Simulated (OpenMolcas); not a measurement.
Yb4+: effect of the basis set

```
Program             : OpenMolcas 26.06
Method              : SS-CASPT2, IPEA 0.25 Eh, imaginary shift 0.1 Eh (closed shells correlated: 5s 5p)
Active space        : 12 electrons in 7 orbitals (4f)
State averaging     : 2S+1 = 3 even, 21 roots; 2S+1 = 1 even, 28 roots (27 in the spin-orbit step)
Spin-orbit coupling : RASSI with atomic mean-field integrals over the reference wave functions, term energies averaged over their components
```

A. ANO-R1 [7s5p3d2f], X2C, finite nucleus; CASPT2 step roughly 16 core-seconds
B. ANO-RCC-VDZP [7s6p4d2f1g], DKH2, point nucleus; CASPT2 step about 14 core-seconds
C. ANO-R2 [8s6p4d3f1g], X2C, finite nucleus; CASPT2 step about 21 core-seconds
D. ANO-RCC-VTZP [8s7p5d3f2g1h], DKH2, point nucleus; CASPT2 step about 40 core-seconds
E. ANO-RCC-VQZP [9s8p6d4f3g2h], DKH2, point nucleus; CASPT2 step roughly 60 core-seconds
F. ANO-R3 [9s8p5d5f3g2h], X2C, finite nucleus; CASPT2 step of the order of 2.2 core-minutes

Energies in eV above 4f12 3H6, the measured ground level; measured values from the list in Tchang-Brillet, Wyart, Meftah and Ait Mammar, Atoms 6, 52 (2018).

```tsv
Level	A	B	C	D	E	F	Measured
4f12 3H6	0.0000	0.0000	0.0000	0.0000	0.0000	0.0000	0.0000
4f12 3F4 [60 %]	0.848	0.809	0.800	0.802	0.792	0.754	0.7578
4f12 3H5	1.249	1.252	1.200	1.196	1.207	1.206	1.1878
4f12 3H4 [56 %]	1.908	1.893	1.827	1.823	1.831	1.812	1.7860
4f12 3F3	2.211	2.173	2.096	2.095	2.101	2.023	2.0299
4f12 3F2	2.337	2.284	2.217	2.215	2.213	2.112	2.0925
4f12 1G4 [54 %]	3.189	3.164	3.068	3.061	3.069	3.072	
4f12 1I6	5.454	5.390	5.320	5.286	5.281	5.122	4.8401
4f12 3P1	5.882	5.760	5.630	5.615	5.602	5.324	5.0934
4f12 3P0	6.083	5.961	5.823	5.807	5.796	5.518	4.9335
4f12 3P2 [61 %]	6.086	5.974	5.825	5.809	5.802	5.561	5.3461
```

Deviations, from unrounded energies. A percentage is the sum of absolute deviations over the sum of measured energies, with the sign that they share, or ± where signs differ.

```tsv
Against measurement	Levels	A	B	C	D	E	F
mean absolute deviation (cm-1)	9	3600	3100	2400	2300	2300	1200
fine structure of the ground term (%)	2	+6.1	+5.8	+1.8	+1.5	+2.2	+1.5
other terms of the ground configuration (%)	7	+15.2	+13.0	+10.4	+10.1	+9.9	±5.3
```

F lies closest to measurement on these levels and A furthest from it. The largest miss of F in the table is 4f12 3P0, by +4700 cm-1. The ranking rests on the paired levels alone, and a cruder setting can come out closer through cancelling errors.

Among A to F the level of the table that moves most is 4f12 3P0, by 4600 cm-1 (lowest in F, highest in A).

The pairing of single computed levels and their measured partners. Energies are in eV, with the miss, computed minus measured, in parentheses; the term weight is the lowest over the columns.

```tsv
Level	Measured	A	B	C	D	E	F	Term weight %	Paired by	Pair
4f12 3P1	5.0934	5.882 (+0.789)	5.760 (+0.667)	5.630 (+0.537)	5.615 (+0.522)	5.602 (+0.509)	5.324 (+0.231)	100	name (listed term from a fit)	firm
4f12 3P0	4.9335	6.083 (+1.149)	5.961 (+1.027)	5.823 (+0.889)	5.807 (+0.873)	5.796 (+0.862)	5.518 (+0.584)	100	name (listed term from a fit)	firm
```

"Name" means that the configuration has one term of that name, and list and calculation one level of it with that J. These measured values were read from a digital text, not a scan. As paired, the computed order differs from the listed one for the levels of 4f12 3P. The spin-orbit step lacks a higher 1S term of 4f12, which would mix with 4f12 3P0 and lower it. The pairing is firm, so the calculation misses by these amounts.

Term energies are means over components that CASPT2 splits; among the terms shown or strongly mixed into the levels shown the widest spread is 1100 cm-1 (4f12 1I, D). Some high roots are left out of the spin-orbit mixing, which shifts the levels that they would mix with. Some firmly paired levels miss their measured energy by over 15 % even with CASPT2 (concerns A, B, C, D, E). The basis is small and was not contracted for so high a charge (concerns A, B). The CASPT2 spread within a term exceeds the gap to the next term for 4f12 1I and 4f12 3P, so the order of their levels is uncertain (concerns F). Measured partners are found by configuration, term and J, whatever the size of the miss. A level has none where the measured list used here lacks it or the names do not pair, as when under 55 % of the level is one term. A level without a partner can miss by more than the paired ones, and the real levels can be mixed otherwise than the computed ones. Levels of configurations outside the active space are missing. Levels that lie high or do not pair safely by name in every column are left out.

The term weight is that of the spin-free term in the level, not the purity of its configuration. A share in square brackets marks a mixed level and gives the weight of the term that names it, the lowest over the columns.
